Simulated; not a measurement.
Ga V, 27 electrons, occupied as [Ar] 3d9. Calculated with a radial shooting solver on a logarithmic mesh with Libxc functionals: scalar-relativistic Kohn-Sham, BLYP, spin-polarised, spherical densities, finite nucleus; open shells are filled with parallel spins first; Fermi nuclear charge, rms radius 3.9973 fm.

Unscreened Slater integrals over Kohn-Sham orbitals (eV). They are taken over the spin-up orbitals. Empty in this configuration: 4s.

integral     value
F0(3d,3d)   33.754
F2(3d,3d)   15.853
F4(3d,3d)   9.9087
F0(3d,3p)   35.035
F2(3d,3p)   16.689
G1(3d,3p)   20.464
G3(3d,3p)   12.531
F0(3d,3s)   35.579
G2(3d,3s)   15.587
F0(3d,4s)   16.919
G2(3d,4s)   1.8344
F0(3p,3p)   36.701
F2(3p,3p)   18.358
F0(3p,3s)   37.268
G1(3p,3s)   24.656
F0(3p,4s)   17.127
G1(3p,4s)   1.2674
F0(3s,3s)   37.892
F0(3s,4s)   17.187
G0(3s,4s)  0.92653
F0(4s,4s)   13.494

Derived for the open shells (J is the average intra-shell exchange parameter used in DFT+U). 3d: Racah B = F2/49 - 5 F4/441 = 0.2112 eV, C = 35 F4/441 = 0.7864 eV, C/B = 3.72, F4/F2 = 0.625, J = (F2 + F4)/14 = 1.840 eV.

The run behind this took 0.18 s (wall time) on one thread (processor not recorded).
